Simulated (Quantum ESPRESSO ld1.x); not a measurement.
Species: the curium ion Cm+. Configuration: [Hg] 5f7 6p5.75 7s2 6d0.25 (fractional occupations, a model configuration).

Calculated with ld1.x of Quantum ESPRESSO 7.5: Dirac Kohn-Sham, relativistic LDA (MacDonald-Vosko exchange, VWN5 correlation), spin-unpolarised, spherical densities, point nucleus; open shells are shared between the two j in proportion to 2j + 1.

Energy parts (hartree):
total: -31270.87
kinetic: 39178.56
electron-nucleus: -81586.06
Hartree: 11558.80
exchange-correlation: -422.17

Orbitals (lengths in bohr, moments of r in powers of bohr):
orbital	occ.	eigenvalue (hartree)	<1/r>	small-component weight
1s1/2	2	-4689.60	132.6	1.40e-01
2s1/2	2	-891.325	33.80	3.33e-02
2p1/2	2	-860.508	33.62	3.34e-02
2p3/2	4	-689.027	23.86	2.78e-02
3s1/2	2	-228.562	12.24	1.15e-02
3p1/2	2	-214.615	12.11	1.15e-02
3p3/2	4	-174.596	9.518	9.79e-03
3d3/2	4	-153.032	9.431	9.70e-03
3d5/2	6	-145.069	8.930	9.30e-03
4s1/2	2	-59.9880	5.252	4.26e-03
4p1/2	2	-53.6320	5.134	4.15e-03
4p3/2	4	-42.9559	4.239	3.50e-03
4d3/2	4	-32.9803	4.069	3.29e-03
4d5/2	6	-31.0361	3.892	3.14e-03
4f5/2	6	-17.8322	3.645	2.81e-03
4f7/2	8	-17.3048	3.579	2.74e-03
5s1/2	2	-13.9276	2.367	1.44e-03
5p1/2	2	-11.3749	2.253	1.33e-03
5p3/2	4	-8.69588	1.914	1.10e-03
5d3/2	4	-4.97764	1.696	8.96e-04
5d5/2	6	-4.57566	1.627	8.43e-04
6s1/2	2	-2.35560	0.9976	3.54e-04
6p1/2	1.91667	-1.59678	0.8865	2.85e-04
6p3/2	3.83333	-1.15568	0.7421	2.10e-04
5f5/2	3	-0.59511	1.115	4.27e-04
5f7/2	4	-0.54290	1.084	4.06e-04
7s1/2	2	-0.40027	0.3663	5.32e-05
6d3/2	0.1	-0.35704	0.4884	8.90e-05
6d5/2	0.15	-0.32839	0.4612	7.93e-05
7p1/2	0	-0.25914	0.2997	3.57e-05
7p3/2	0	-0.21188	0.2614	2.84e-05
7d3/2	0	-0.08005	0.1642	1.32e-05
7d5/2	0	-0.07636	0.1585	1.25e-05
6f5/2	0	-0.04129	0.1151	4.17e-06
6f7/2	0	-0.04110	0.1142	4.22e-06

The highest occupied level is 6d5/2 at -8.936 eV. Summed over all electrons, <r^2> = 79.02 bohr^2, which gives a Langevin (diamagnetic) susceptibility term of -62.6 x 10^-6 cm^3/mol.

Timing: the calculation behind this took 1.2 s (wall time) on one thread (processor not recorded).
